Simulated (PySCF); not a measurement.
Isomers of C6H8F4, one GFN2-xTB conformer each. Single-point energies are computed at PBE0/pcSseg-1 (PySCF, gas phase, no added dispersion term), electronic only.

```csv
SMILES,GFN2-xTB relative energy (kJ/mol)
FC/C=C/CCC(F)(F)F,12.8
C/C(=C/CC(F)(F)F)CF,2.0
C/C(=C/CF)CC(F)(F)F,0.0
```

Conformers: `[F:1][CH2:2]/[CH:3]=[CH:4]/[CH2:5][CH2:6][C:7]([F:8])([F:9])[F:10]` with F1–C2–C3–C4 1°, C3–C4–C5–C6 117°, C4–C5–C6–C7 180°; `[CH3:1]/[C:2](=[CH:3]/[CH2:4][C:5]([F:6])([F:7])[F:8])[CH2:9][F:10]` with C2–C3–C4–C5 -121°, C1–C2–C9–F10 129°; `[CH3:1]/[C:2](=[CH:3]/[CH2:4][F:5])[CH2:6][C:7]([F:8])([F:9])[F:10]` with C2–C3–C4–F5 50°, C1–C2–C6–C7 -89°.

Problem. What does PBE0/pcSseg-1 give for the same structures?

Solution. 
```json
{"SMILES": "FC/C=C/CCC(F)(F)F", "PBE0/pcSseg-1 E (Eh)": "-632.10758", "PBE0/pcSseg-1 (kJ/mol)": "0.0", "GFN2-xTB (kJ/mol)": "12.8", "point group": "C1"}
{"SMILES": "C/C(=C/CF)CC(F)(F)F", "PBE0/pcSseg-1 E (Eh)": "-632.10732", "PBE0/pcSseg-1 (kJ/mol)": "0.7", "GFN2-xTB (kJ/mol)": "0.0", "point group": "C1"}
{"SMILES": "C/C(=C/CC(F)(F)F)CF", "PBE0/pcSseg-1 E (Eh)": "-632.10718", "PBE0/pcSseg-1 (kJ/mol)": "1.1", "GFN2-xTB (kJ/mol)": "2.0", "point group": "C1"}
```

GFN2-xTB puts C/C(=C/CF)CC(F)(F)F lowest instead; measured from each level's own lowest isomer, the values differ by up to 12.8 kJ/mol (FC/C=C/CCC(F)(F)F: 12.8 against 0.0). Neighbours about 10 kJ/mol apart or less (FC/C=C/CCC(F)(F)F and C/C(=C/CF)CC(F)(F)F; C/C(=C/CF)CC(F)(F)F and C/C(=C/CC(F)(F)F)CF) can change places with a better method, another conformer or zero-point energy.

Problem. Which frontier levels, dipoles and rotational constants go with these structures?

Solution. 
| SMILES | HOMO (eV, PBE0/pcSseg-1) | LUMO (eV) | dipole (D) | A, B, C (MHz) |
| --- | --- | --- | --- | --- |
| FC/C=C/CCC(F)(F)F | -7.65 | 0.12 | 2.34 | 3639, 413.6, 406.4 |
| C/C(=C/CF)CC(F)(F)F | -7.62 | -0.44 | 2.26 | 1726, 981.0, 755.7 |
| C/C(=C/CC(F)(F)F)CF | -7.61 | -0.31 | 2.67 | 2142, 717.3, 619.0 |

Timing: 3 timed runs behind this (PBE0/pcSseg-1 NMR shielding; inputs of 18 atoms) took 33 to 70 s of wall time each, on one thread of Arm Neoverse N1 (where recorded). Some hosts were shared, so the times are rough.
